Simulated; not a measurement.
A set of 12 reactions (group exchange), with CCSD(T)/CBS values in kJ/mol:

```
                                                               reaction     ΔE
                  `NB1O[SiH2]1` + `C=C=CCl` → `ClB1O[SiH2]1` + `C=C=CN`   17.3
     `C[O][GaH][SH]` + `O=CO[SiH3]` → `C[O][Ga]([SH])[O][SiH3]` + `C=O`  -39.5
                       `[Cl][SnH3]` + `CCNCF` → `CC[NH][SnH3]` + `FCCl`  134.6
              `[AlH2][Cl]` + `COC(C)(C)C` → `CC(C)(C)[O][AlH2]` + `CCl`    6.1
`C=[C]([AlH2])[SiH2]S` + `CC1C=C1` → `C[C]1([AlH2])C=C1` + `C=C[SiH2]S`   47.4
         `BN[SiH2]F` + `[OH][GaH][SH]` → `[OH][Ga]([SH])[SiH2]F` + `BN`   52.6
                  `B[AsH]C[SiH3]` + `CSC=O` → `BSC=O` + `C[AsH]C[SiH3]`  -73.9
         `C[SiH](C)CCl` + `[CH3][InH2]` → `ClC[CH2][InH2]` + `C[SiH2]C`   19.6
          `C[BH][Al]([OH])[F]` + `[ZnH2]` → `[OH][Al]([F])[ZnH]` + `BC`  -66.0
          `BC(=C)CC` + `C[S][AlH][Cl]` → `[BH2][AlH][S]C` + `C=C(Cl)CC`  265.4
  `CC(C)(C)[O][Zn][F]` + `CC(C)(C)S` → `CCC(C)(C)S` + `CC(C)[O][Zn][F]`   18.4
                  `Cl[B](Cl)[GeH3]` + `CCN` → `NC[CH2][GeH3]` + `ClBCl`   10.0
```

Isolated molecules relaxed with PBE0-D4/def2-TZVP; ΔE leaves out vibrations. CCSD(T)/CBS adds triple-zeta CCSD(T) − MP2 to the extrapolated MP2 energy (def2 sets, frozen cores). This one scheme is used for every species. Functionals use def2-TZVPP. B3LYP here is the variant with VWN-RPA as its local correlation; programs differ in this. def2 core potentials past Kr. For As, Ga, Ge, In, Sn outer-core shells are correlated without core-valence functions, which leaves a few kJ/mol of doubt a bond. Scalar relativity is left out up to krypton. One conformer a species, not always the lowest. Close contacts that the SMILES don't draw, and that count in the energies: S···Al 2.57 Å in `C=[C]([AlH2])[SiH2]S`; In···Cl 2.94 Å in `ClC[CH2][InH2]`.

Task: Give the mean, mean absolute and largest difference (level minus CCSD(T)/CBS, kJ/mol) for: PBE-D4, PBE0-D4, B3LYP-D4, ωB97X-V, PBE, r2SCAN, PBE0, B3LYP, HF/def2-TZVPP, CCSD/def2-TZVPP, CCSD(T)/def2-TZVPP, HF/def2-QZVPP, HF/CBS(def2), CCSD/CBS(def2). (Best estimate.)

Result: the program gave:
```csv
level,mean,mean absolute,largest
PBE-D4,1.3,9.2,27.4
PBE0-D4,2.5,7.3,19.3
B3LYP-D4,1.0,4.1,9.8
ωB97X-V,2.1,3.8,12.6
PBE,1.0,8.7,30.6
r2SCAN,3.9,5.5,21.9
PBE0,2.3,6.9,22.6
B3LYP,0.5,4.9,14.6
HF/def2-TZVPP,2.0,8.4,21.5
CCSD/def2-TZVPP,0.0,2.5,5.6
CCSD(T)/def2-TZVPP,-0.1,2.1,-4.6
HF/def2-QZVPP,1.8,8.8,21.4
HF/CBS(def2),1.8,8.8,21.4
CCSD/CBS(def2),0.1,1.6,3.6
```

The largest T1 diagnostic in the set is 0.018, for `BSC=O` (customary mark 0.02).

CCSD(T)/CBS is a level of theory with its own doubt, and the functionals carry their triple-zeta basis error, so these figures describe this set and don't rank the functionals.

Wall-clock times of runs on species here (3 to 18 atoms): PBE-D4/def2-TZVPP single point (48 runs), 0.4 to 8 s each on 2 to 4 threads, plus one NVIDIA H100 GPU for 6 of the runs; CCSD(T)/def2-QZVPP single point (7 runs), 4.3 to 28 s each on 2 to 4 threads, plus one NVIDIA H100 GPU for 2 of the runs; MP2/def2-QZVPP single point (37 runs), 4.4 to 52 s each on 2 to 4 threads, plus one NVIDIA H100 GPU for 4 of the runs; PBE0-D4/def2-TZVP vibrational analysis (38 runs), 2.9 s to 5.1 min each on 2 to 4 threads, plus one NVIDIA H100 GPU for one of the runs. They ran on various AMD EPYC, Arm Neoverse and Intel Xeon processors (where recorded). Some hosts and some GPUs were shared with other jobs. The program was a development build.
